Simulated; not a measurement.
## Molecular dynamics of C2H7NOSSn

Input file:

```yaml
crystal:
  periodic: [false, false, false]
  atoms:
    - { symbol: C, position_ang: [-1.912883, 1.265867, -0.45198] }
    - { symbol: "N", position_ang: [-0.683075, 1.424304, 0.409933] }
    - { symbol: C, position_ang: [-0.003364, 0.380826, 0.542668] }
    - { symbol: S, position_ang: [1.509962, 0.28189, 1.555154] }
    - { symbol: O, position_ang: [-0.210107, -0.771881, -0.083945] }
    - { symbol: Sn, position_ang: [1.541995, -1.980188, -0.562649] }
    - { symbol: H, position_ang: [-2.355766, 2.217861, -0.752325] }
    - { symbol: H, position_ang: [-1.455313, 0.632898, -1.229662] }
    - { symbol: H, position_ang: [-2.724866, 0.756397, 0.101609] }
    - { symbol: H, position_ang: [1.807672, 1.579912, 1.6718] }
    - { symbol: H, position_ang: [0.726598, -2.627495, -1.818819] }
    - { symbol: H, position_ang: [2.724708, -1.223388, -1.544762] }
    - { symbol: H, position_ang: [1.956052, -2.815516, 0.918789] }
basis:
  gaussian: { orbitals: def2-SVP }
hamiltonian:
  xc: pbe
md:
  timestep: 1.0
  n_steps: 100
  ensemble: nve_milne
  temperature: 1000.0
  initial_velocities: maxwell_boltzmann
  seed: 813573
scf:
  lower_state_search: "off"
```

Command:

```bash
$ dft run input.yaml --threads 2 --pin off --max-ram 3072MiB --backend cpu --events-out ev --progress --plain --runs-dir out
```

It goes on from the last frame of an earlier run, with new velocities.

Output, in part (one step line in 2, the closing report, with atoms numbered from 0):

```
md step     0: t =     0.00 fs  T =  1000.0 K  F+E_penalty+E_count = -22371.10884857 eV  E_kin = 1.421860 eV  conserved = -22369.68698858 eV  (21 SCF iters)
md step     2: t =     2.00 fs  T =   789.8 K  F+E_penalty+E_count = -22370.80978708 eV  E_kin = 1.122944 eV  conserved = -22369.68684271 eV  (23 SCF iters)
md step     4: t =     4.00 fs  T =   759.2 K  F+E_penalty+E_count = -22370.76684724 eV  E_kin = 1.079465 eV  conserved = -22369.68738177 eV  (22 SCF iters)
md step     6: t =     6.00 fs  T =   848.6 K  F+E_penalty+E_count = -22370.89254630 eV  E_kin = 1.206576 eV  conserved = -22369.68597034 eV  (22 SCF iters)
md step     8: t =     8.00 fs  T =   722.7 K  F+E_penalty+E_count = -22370.71463598 eV  E_kin = 1.027542 eV  conserved = -22369.68709427 eV  (22 SCF iters)
md step    10: t =    10.00 fs  T =   626.6 K  F+E_penalty+E_count = -22370.57938125 eV  E_kin = 0.891005 eV  conserved = -22369.68837632 eV  (22 SCF iters)
md step    12: t =    12.00 fs  T =   771.2 K  F+E_penalty+E_count = -22370.78308551 eV  E_kin = 1.096549 eV  conserved = -22369.68653655 eV  (22 SCF iters)
md step    14: t =    14.00 fs  T =   772.9 K  F+E_penalty+E_count = -22370.78681537 eV  E_kin = 1.098962 eV  conserved = -22369.68785300 eV  (22 SCF iters)
md step    16: t =    16.00 fs  T =   873.2 K  F+E_penalty+E_count = -22370.93020298 eV  E_kin = 1.241557 eV  conserved = -22369.68864584 eV  (22 SCF iters)
md step    18: t =    18.00 fs  T =   995.7 K  F+E_penalty+E_count = -22371.10242740 eV  E_kin = 1.415776 eV  conserved = -22369.68665123 eV  (22 SCF iters)
md step    20: t =    20.00 fs  T =   926.7 K  F+E_penalty+E_count = -22371.00340993 eV  E_kin = 1.317676 eV  conserved = -22369.68573371 eV  (22 SCF iters)
md step    22: t =    22.00 fs  T =   854.4 K  F+E_penalty+E_count = -22370.90354599 eV  E_kin = 1.214817 eV  conserved = -22369.68872898 eV  (22 SCF iters)
md step    24: t =    24.00 fs  T =   669.8 K  F+E_penalty+E_count = -22370.63451830 eV  E_kin = 0.952406 eV  conserved = -22369.68211266 eV  (22 SCF iters)
md step    26: t =    26.00 fs  T =   511.4 K  F+E_penalty+E_count = -22370.41624664 eV  E_kin = 0.727145 eV  conserved = -22369.68910138 eV  (21 SCF iters)
md step    28: t =    28.00 fs  T =   595.0 K  F+E_penalty+E_count = -22370.53215833 eV  E_kin = 0.846057 eV  conserved = -22369.68610148 eV  (22 SCF iters)
md step    30: t =    30.00 fs  T =   797.0 K  F+E_penalty+E_count = -22370.82478098 eV  E_kin = 1.133227 eV  conserved = -22369.69155423 eV  (22 SCF iters)
md step    32: t =    32.00 fs  T =   965.4 K  F+E_penalty+E_count = -22371.05736039 eV  E_kin = 1.372647 eV  conserved = -22369.68471313 eV  (22 SCF iters)
md step    34: t =    34.00 fs  T =   998.8 K  F+E_penalty+E_count = -22371.10617734 eV  E_kin = 1.420094 eV  conserved = -22369.68608355 eV  (23 SCF iters)
md step    36: t =    36.00 fs  T =   836.3 K  F+E_penalty+E_count = -22370.87308163 eV  E_kin = 1.189152 eV  conserved = -22369.68392981 eV  (24 SCF iters)
md step    38: t =    38.00 fs  T =   812.3 K  F+E_penalty+E_count = -22370.84198147 eV  E_kin = 1.154952 eV  conserved = -22369.68702934 eV  (23 SCF iters)
md step    40: t =    40.00 fs  T =   923.8 K  F+E_penalty+E_count = -22370.99955215 eV  E_kin = 1.313479 eV  conserved = -22369.68607266 eV  (23 SCF iters)
md step    42: t =    42.00 fs  T =   906.9 K  F+E_penalty+E_count = -22370.97857645 eV  E_kin = 1.289520 eV  conserved = -22369.68905615 eV  (22 SCF iters)
md step    44: t =    44.00 fs  T =   837.5 K  F+E_penalty+E_count = -22370.87811492 eV  E_kin = 1.190785 eV  conserved = -22369.68732972 eV  (23 SCF iters)
md step    46: t =    46.00 fs  T =   823.8 K  F+E_penalty+E_count = -22370.86428104 eV  E_kin = 1.171350 eV  conserved = -22369.69293134 eV  (23 SCF iters)
md step    48: t =    48.00 fs  T =   638.4 K  F+E_penalty+E_count = -22370.59033787 eV  E_kin = 0.907683 eV  conserved = -22369.68265485 eV  (23 SCF iters)
md step    50: t =    50.00 fs  T =   648.5 K  F+E_penalty+E_count = -22370.60983896 eV  E_kin = 0.922124 eV  conserved = -22369.68771545 eV  (23 SCF iters)
md step    52: t =    52.00 fs  T =   714.7 K  F+E_penalty+E_count = -22370.69746546 eV  E_kin = 1.016248 eV  conserved = -22369.68121735 eV  (22 SCF iters)
md step    54: t =    54.00 fs  T =   646.1 K  F+E_penalty+E_count = -22370.60921934 eV  E_kin = 0.918594 eV  conserved = -22369.69062500 eV  (23 SCF iters)
md step    56: t =    56.00 fs  T =   711.0 K  F+E_penalty+E_count = -22370.69593956 eV  E_kin = 1.010899 eV  conserved = -22369.68504044 eV  (23 SCF iters)
md step    58: t =    58.00 fs  T =   703.8 K  F+E_penalty+E_count = -22370.69161152 eV  E_kin = 1.000708 eV  conserved = -22369.69090307 eV  (23 SCF iters)
md step    60: t =    60.00 fs  T =   545.3 K  F+E_penalty+E_count = -22370.46309733 eV  E_kin = 0.775385 eV  conserved = -22369.68771260 eV  (23 SCF iters)
md step    62: t =    62.00 fs  T =   499.8 K  F+E_penalty+E_count = -22370.39836088 eV  E_kin = 0.710598 eV  conserved = -22369.68776308 eV  (22 SCF iters)
md step    64: t =    64.00 fs  T =   696.7 K  F+E_penalty+E_count = -22370.67300848 eV  E_kin = 0.990639 eV  conserved = -22369.68236908 eV  (23 SCF iters)
md step    66: t =    66.00 fs  T =   897.2 K  F+E_penalty+E_count = -22370.96219134 eV  E_kin = 1.275624 eV  conserved = -22369.68656742 eV  (23 SCF iters)
md step    68: t =    68.00 fs  T =  1103.6 K  F+E_penalty+E_count = -22371.25353433 eV  E_kin = 1.569115 eV  conserved = -22369.68441951 eV  (23 SCF iters)
md step    70: t =    70.00 fs  T =  1048.2 K  F+E_penalty+E_count = -22371.18137480 eV  E_kin = 1.490423 eV  conserved = -22369.69095155 eV  (23 SCF iters)
md step    72: t =    72.00 fs  T =   797.7 K  F+E_penalty+E_count = -22370.82091859 eV  E_kin = 1.134147 eV  conserved = -22369.68677191 eV  (23 SCF iters)
md step    74: t =    74.00 fs  T =   708.5 K  F+E_penalty+E_count = -22370.69738100 eV  E_kin = 1.007358 eV  conserved = -22369.69002341 eV  (23 SCF iters)
md step    76: t =    76.00 fs  T =   697.5 K  F+E_penalty+E_count = -22370.67657639 eV  E_kin = 0.991737 eV  conserved = -22369.68483954 eV  (23 SCF iters)
md step    78: t =    78.00 fs  T =   735.7 K  F+E_penalty+E_count = -22370.73501996 eV  E_kin = 1.046119 eV  conserved = -22369.68890133 eV  (22 SCF iters)
md step    80: t =    80.00 fs  T =   817.4 K  F+E_penalty+E_count = -22370.84456441 eV  E_kin = 1.162294 eV  conserved = -22369.68227052 eV  (23 SCF iters)
md step    82: t =    82.00 fs  T =   724.5 K  F+E_penalty+E_count = -22370.71617267 eV  E_kin = 1.030106 eV  conserved = -22369.68606682 eV  (23 SCF iters)
md step    84: t =    84.00 fs  T =   783.4 K  F+E_penalty+E_count = -22370.80076642 eV  E_kin = 1.113890 eV  conserved = -22369.68687596 eV  (22 SCF iters)
md step    86: t =    86.00 fs  T =   867.2 K  F+E_penalty+E_count = -22370.92239001 eV  E_kin = 1.233080 eV  conserved = -22369.68930959 eV  (22 SCF iters)
md step    88: t =    88.00 fs  T =   828.8 K  F+E_penalty+E_count = -22370.86651693 eV  E_kin = 1.178428 eV  conserved = -22369.68808854 eV  (22 SCF iters)
md step    90: t =    90.00 fs  T =   901.2 K  F+E_penalty+E_count = -22370.96920042 eV  E_kin = 1.281401 eV  conserved = -22369.68779963 eV  (22 SCF iters)
md step    92: t =    92.00 fs  T =   948.7 K  F+E_penalty+E_count = -22371.03243711 eV  E_kin = 1.348880 eV  conserved = -22369.68355721 eV  (22 SCF iters)
md step    94: t =    94.00 fs  T =   766.6 K  F+E_penalty+E_count = -22370.77701690 eV  E_kin = 1.090026 eV  conserved = -22369.68699097 eV  (21 SCF iters)
md step    96: t =    96.00 fs  T =   640.4 K  F+E_penalty+E_count = -22370.59551778 eV  E_kin = 0.910583 eV  conserved = -22369.68493430 eV  (22 SCF iters)
md step    98: t =    98.00 fs  T =   564.1 K  F+E_penalty+E_count = -22370.49070142 eV  E_kin = 0.802096 eV  conserved = -22369.68860497 eV  (22 SCF iters)
md step   100: t =   100.00 fs  T =   509.0 K  F+E_penalty+E_count = -22370.41203285 eV  E_kin = 0.723725 eV  conserved = -22369.68830773 eV  (22 SCF iters)
Total energy: -22370.41207970 eV, -822.0974807190 hartree
Atom 0 at    -1.788928     1.290029    -0.446068 Å, force     1.424979     1.548815    -3.262268 eV/Å
Atom 1 at    -0.727005     1.418295     0.413043 Å, force     1.479043    -0.182404     2.460768 eV/Å
Atom 2 at     0.093708     0.485360     0.617389 Å, force     1.926237    -0.821841     1.186914 eV/Å
Atom 3 at     1.347867     0.714332     1.894762 Å, force     0.508313    -1.479683     0.422472 eV/Å
Atom 4 at     0.247041    -0.775372     0.160319 Å, force    -1.888120     0.177668    -0.474721 eV/Å
Atom 5 at     1.508581    -2.111131    -0.687224 Å, force    -0.882669     0.116489    -2.254332 eV/Å
Atom 6 at    -2.249380     2.306217    -0.504780 Å, force     0.066176    -0.142773    -0.980967 eV/Å
Atom 7 at    -1.204952     0.887328    -1.382349 Å, force    -2.325480     0.475409     0.256709 eV/Å
Atom 8 at    -2.572442     0.722560    -0.045881 Å, force    -1.628970    -2.011630     0.516844 eV/Å
Atom 9 at     1.405537     1.983770     1.660944 Å, force     0.170913     2.081515    -0.002519 eV/Å
Atom 10 at     0.429684    -3.275825    -1.657546 Å, force     0.594770     0.541188     1.186743 eV/Å
Atom 11 at     1.995222    -1.217512    -2.132466 Å, force     0.293813    -0.067188     0.518107 eV/Å
Atom 12 at     2.686961    -2.613693     0.397270 Å, force     0.260993    -0.235565     0.426250 eV/Å
Dipole moment:     0.287273    -0.492357    -0.296421 e Å
```

The run went to its last step. The conserved energy stayed within 0.65 meV per atom of its start (net change -0.1 meV per atom), so the integration is sound. A run of 0.1 ps of so small a system gives no equilibrium averages.

The same pairs are bonded in the first frame and the last. Pairs count as bonded within 1.25 times the sum of covalent radii (0.12 Å more for H–H).

Last frame:

```xyz
13
Properties=species:S:1:pos:R:3
C -1.789 1.290 -0.446
N -0.727 1.418 0.413
C 0.094 0.485 0.617
S 1.348 0.714 1.895
O 0.247 -0.775 0.160
Sn 1.509 -2.111 -0.687
H -2.249 2.306 -0.505
H -1.205 0.887 -1.382
H -2.572 0.723 -0.046
H 1.405 1.984 1.661
H 0.430 -3.276 -1.657
H 1.995 -1.218 -2.132
H 2.687 -2.614 0.397
```

Run time: 5.9 min on 2 threads of Arm Neoverse N1, with other jobs on the host, peak memory 0.18 GiB.
